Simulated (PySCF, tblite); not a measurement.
Isomers of C5H11ClOSi, one GFN2-xTB conformer each. Single-point energies are computed at PBE0/pcSseg-1 (PySCF, gas phase, no added dispersion term), electronic only.

Question: Rank them by PBE0/pcSseg-1 energy, lowest first (kJ/mol).
A. `[CH3:1][C:2](=[O:3])[CH2:4][C@@:5]([CH3:6])([SiH3:7])[Cl:8]` with C1–C2–C4–C5 -149°, C2–C4–C5–C6 -170°
B. `[CH3:1][O:2][C@@H:3]1[C@@H:4]([SiH3:5])[C@@H:6]1[CH2:7][Cl:8]` with C1–O2–C3–C4 -83°, C4–C6–C7–Cl8 77°
C. `[CH2:1]=[CH:2][SiH2:3][C@:4]([CH3:5])([Cl:6])[CH2:7][OH:8]` with C1–C2–Si3–C4 -118°, C2–Si3–C4–C5 56°, Si3–C4–C7–O8 176°, C4–C7–O8–H -54°

Answer: A (0.0), C (57.9), B (118.4).

As drawn, the lowest has a C=O bond, which the highest lacks; the highest has a three-membered ring, which the lowest lacks. GFN2-xTB itself gives, in the same order: 0.0, 134.4, 84.0. Both levels put the same isomer lowest; measured from each level's own lowest isomer, the values differ by up to 76.5 kJ/mol (C=C[SiH2][C@](C)(Cl)CO: 134.4 against 57.9).

Which frontier levels, dipoles and rotational constants go with these structures?

| SMILES | HOMO (eV, PBE0/pcSseg-1) | LUMO (eV) | dipole (D) | A, B, C (MHz) |
| --- | --- | --- | --- | --- |
| CC(=O)C[C@@](C)([SiH3])Cl | -7.67 | -0.97 | 3.96 | 1788, 1150, 963.7 |
| C=C[SiH2][C@](C)(Cl)CO | -7.83 | -0.58 | 2.02 | 2395, 847.2, 779.7 |
| CO[C@@H]1[C@@H]([SiH3])[C@@H]1CCl | -7.50 | 0.69 | 2.78 | 1468, 934.2, 619.2 |

What happens when harmonic zero-point energies from GFN2-xTB frequencies are added?

| SMILES | ZPE (kJ/mol) | electronic (kJ/mol) | with ZPE (kJ/mol) |
| --- | --- | --- | --- |
| CC(=O)C[C@@](C)([SiH3])Cl | 378.1 | 0.0 | 0.0 |
| C=C[SiH2][C@](C)(Cl)CO | 379.4 | 57.9 | 59.2 |
| CO[C@@H]1[C@@H]([SiH3])[C@@H]1CCl | 377.1 | 118.4 | 117.4 |

The zero-point energies span 2.3 kJ/mol. The order is unchanged.

Wall times with 19 atoms in the input: PBE0/pcSseg-1 NMR shielding in PySCF (3 runs), 31 to 74 s each. They ran on one thread of various Arm Neoverse processors. Each time covers all that its run computed. The hosts were shared, so the times are rough.
